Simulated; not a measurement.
Excited configurations of Cm: one electron is placed in a higher orbital outside [Rn] 5f7 7s2. The ground configuration is [Rn] 5f7 6d1 7s2. Calculated with a radial shooting solver on a logarithmic mesh with Libxc functionals: non-relativistic Kohn-Sham, PBEsol, spin-polarised, spherical densities, point nucleus; open shells are filled with parallel spins first (spin-orbit coupling, left out, can overturn this in heavy ions); relativity is left out, which matters for an element this heavy. Excitation = E - E(ground); binding = E(ion) - E, where the ion is the core of charge +1; n* = 1/sqrt(2 binding) in atomic units, and the quantum defect is n - n*.

outer orbital,excitation (eV),binding (eV),quantum defect,eigenvalue (eV)
6f,6.630,0.982,2.277,-0.449
7p,3.222,4.390,5.239,-2.493
7d,5.893,1.719,4.187,-0.810
7f,6.901,0.711,2.626,-0.384

The Delta-SCF ionisation energy is 7.612 eV (NIST Atomic Spectra Database: 5.992 eV, measured). Self-interaction in the functional shifts the binding energies and quantum defects, so they are the method's values and not measured ones. Relativity is left out here, which matters for elements this heavy. Open shells are spherical and high-spin; term and fine-structure splittings are not resolved.

Time and hardware: 6 timed runs behind this needed 0.25 to 0.47 s of wall time each (median 0.29 s), on one thread of Intel Xeon Platinum 8375C. The hosts were shared with other jobs.
